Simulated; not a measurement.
A set of 12 reactions (ligand exchange), with CCSD(T)/CBS values in kJ/mol:

| reaction | ΔE |
| --- | --- |
| `NC#C[SiH3]` + `[NH2][SnH3]` → `[SiH3][NH][SnH3]` + `C#CN` | -14.9 |
| `C[SiH](N)Cl` + `O[SiH3]` → `N[SiH](Cl)O[SiH3]` + CH₄ | -127.2 |
| `FBC[SiH3]` + `N[SiH3]` → `FBN[SiH3]` + `C[SiH3]` | -112.3 |
| `[SiH3][CH2][GeH2][SH]` + `CCCO` → `CCCO[SiH3]` + `[CH3][GeH2][SH]` | -84.4 |
| `[BH2][GeH]1[O]C[O]1` + `CSC=N` → `BN=CSC` + `C1[O][GeH2][O]1` | -123.6 |
| `[BH2][GeH2][CH3]` + `C[SiH2]N[SiH3]` → `BN([SiH3])[SiH2]C` + `[CH3][GeH3]` | -142.9 |
| `BOCO[SiH3]` + `BN` → `BNB` + `OCO[SiH3]` | 44.9 |
| `CB[SiH2]CC` + `[SiH3]S` → `CBS[SiH3]` + `CC[SiH3]` | -117.6 |
| `CC[O][AlH2]` + HI → `[AlH2][I]` + `CCO` | -21.2 |
| `CN([SiH3])[SiH2]Cl` + `[SiH3]N[SiH2]Cl` → `[SiH3]N([SiH2]Cl)[SiH2]Cl` + `CN[SiH3]` | 12.7 |
| `[Cl][SnH2][Si](Cl)(Cl)Cl` + `C=CS` → `C=CS[Si](Cl)(Cl)Cl` + `[Cl][SnH3]` | -29.0 |
| `N=C=[CH][GaH2]` + `C[SeH]` → `C[Se][GaH2]` + `C=C=N` | -75.5 |

Isolated molecules relaxed with PBE0-D4/def2-TZVP; ΔE leaves out vibrations. CCSD(T)/CBS is the MP2 limit (def2-TZVPP, def2-QZVPP) plus CCSD(T) − MP2 in def2-TZVPP, frozen cores. This one scheme is used for every species. DFT in def2-TZVPP. Elements past krypton have def2 core potentials. For Ga, Ge, I, Se, Sn outer-core shells are correlated without core-valence functions, which leaves a few kJ/mol of doubt a bond. Scalar relativity is left out up to krypton. One conformer a species, not always the lowest.

**Question.** Give the mean, mean absolute and largest difference (level minus CCSD(T)/CBS, kJ/mol) for: PBE-D4, r2SCAN-D4, ωB97M-V, B2PLYP, PBE, r2SCAN, PBE0, MP2/def2-TZVPP, CCSD/def2-TZVPP, HF/def2-QZVPP, MP2/def2-QZVPP, SCS-MP2/def2-QZVPP, HF/CBS(def2), MP2/CBS(def2). (Estimate.)

**Answer.** The calculation gave: 
| level | mean | mean absolute | largest |
| --- | --- | --- | --- |
| PBE-D4 | 2.7 | 5.7 | -16.7 |
| r2SCAN-D4 | -0.7 | 3.8 | -16.0 |
| ωB97M-V | -0.8 | 2.7 | -7.3 |
| B2PLYP | -0.5 | 4.6 | -11.0 |
| PBE | 3.9 | 6.8 | 17.1 |
| r2SCAN | -0.5 | 3.7 | -15.7 |
| PBE0 | 1.7 | 4.9 | 11.4 |
| MP2/def2-TZVPP | -2.3 | 4.2 | -9.8 |
| CCSD/def2-TZVPP | 0.5 | 2.1 | 6.3 |
| HF/def2-QZVPP | -3.4 | 6.8 | -25.2 |
| MP2/def2-QZVPP | -2.5 | 3.5 | -9.4 |
| SCS-MP2/def2-QZVPP | -1.8 | 3.3 | -6.9 |
| HF/CBS(def2) | -3.4 | 6.8 | -25.5 |
| MP2/CBS(def2) | -2.6 | 3.2 | -9.4 |

The largest T1 diagnostic in the set is 0.015, for `BN=CSC` (customary mark 0.02).

CCSD(T)/CBS is a level of theory with its own doubt, and the functionals carry their triple-zeta basis error, so these figures describe this set and don't rank the functionals.

Wall times of runs on species here (2 to 16 atoms): PBE-D4/def2-TZVPP single point (48 runs), 0.3 to 9.5 s each on 2 to 4 threads, plus one NVIDIA H100 GPU for 5 of the runs; B97M-V/def2-TZVPP single point (41 runs), 0.9 to 15 s each on 2 to 4 threads, plus one NVIDIA H100 GPU for 3 of the runs; MP2/def2-QZVPP single point (37 runs), 3.6 to 36 s each on 2 to 4 threads, plus one NVIDIA H100 GPU for 4 of the runs; PBE0-D4/def2-TZVP vibrational analysis (40 runs), 1.7 s to 3.4 min each on 2 to 4 threads, plus one NVIDIA H100 GPU for 3 of the runs. They ran on various AMD EPYC, Arm Neoverse and Intel Xeon processors (where recorded). Some hosts and some GPUs were shared, and the program was a development build.
